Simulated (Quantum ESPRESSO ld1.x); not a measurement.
The neptunium ion Np+, configuration [Rn] 5f5 6d1 (not the ground configuration).

Calculated with ld1.x of Quantum ESPRESSO 7.5: Dirac Kohn-Sham, PW86 exchange with PBE correlation, spin-unpolarised, spherical densities, point nucleus; open shells fill j = l - 1/2 first.

Energy parts (eV):
part                    energy
total                  -785855
kinetic                 970536
electron-nucleus      -2035460
Hartree                 292373
exchange-correlation    -13305

Orbitals (lengths in bohr, moments of r in powers of bohr; <r^-3> diverges for s and p1/2):
orbital,occ.,eigenvalue (eV),<1/r>,<r^-3>,<r^4>,<r^2>
1s1/2,2,-118954,125.6,-,1.842e-07,0.0002533
2s1/2,2,-22304.2,31.79,-,0.00002488,0.003727
2p1/2,2,-21504.2,31.66,-,0.00001422,0.002565
2p3/2,4,-17461.8,23.07,36750,0.00002735,0.003729
3s1/2,2,-5651.19,11.55,-,0.0008845,0.02412
3p1/2,2,-5289.38,11.43,-,0.0007501,0.02166
3p3/2,4,-4355.17,9.160,9161,0.001208,0.02777
3d3/2,4,-3788.88,9.061,1631,0.0007630,0.02082
3d5/2,6,-3600.73,8.609,1247,0.0008739,0.02244
4s1/2,2,-1450.95,4.944,-,0.01785,0.1116
4p1/2,2,-1287.60,4.826,-,0.01817,0.1113
4p3/2,4,-1042.96,4.051,2430,0.02794,0.1385
4d3/2,4,-784.870,3.870,406.5,0.02919,0.1376
4d5/2,6,-740.064,3.712,302.6,0.03286,0.1462
4f5/2,6,-401.161,3.448,75.13,0.03450,0.1392
4f7/2,8,-389.376,3.389,70.22,0.03654,0.1434
5s1/2,2,-324.330,2.194,-,0.3206,0.4784
5p1/2,2,-260.697,2.079,-,0.3849,0.5194
5p3/2,4,-202.517,1.792,575.5,0.5973,0.6465
5d3/2,4,-109.764,1.569,79.77,1.015,0.8186
5d5/2,6,-101.133,1.510,58.50,1.159,0.8738
6s1/2,2,-51.2925,0.9140,-,8.191,2.378
6p1/2,2,-33.2791,0.8012,-,13.98,3.045
6p3/2,4,-24.3461,0.6760,83.00,25.65,4.094
7s1/2,0,-8.3437,0.3223,-,425.6,16.90
6d3/2,1,-6.4409,0.4071,4.435,245.6,11.62
5f5/2,5,-6.3096,0.9186,5.853,25.34,2.983
6d5/2,0,-5.9823,0.3843,3.028,303.7,12.94
5f7/2,0,-5.4550,0.8827,5.193,34.31,3.361
7p1/2,0,-5.3271,0.2571,-,1053,26.32
7p3/2,0,-4.4927,0.2255,8.174,1734,33.99

The highest occupied level is 5f5/2 at -6.310 eV. The configuration is held as typed, so some empty levels lie below it. The density falls to 0.001 e/bohr^3 at r = 4.36 bohr. Summed over all electrons, <r^2> = 71.71 bohr^2, which gives a Langevin (diamagnetic) susceptibility term of -56.8 x 10^-6 cm^3/mol.

Time and hardware: the run behind this needed 1.8 s of wall time on one thread (processor not recorded).
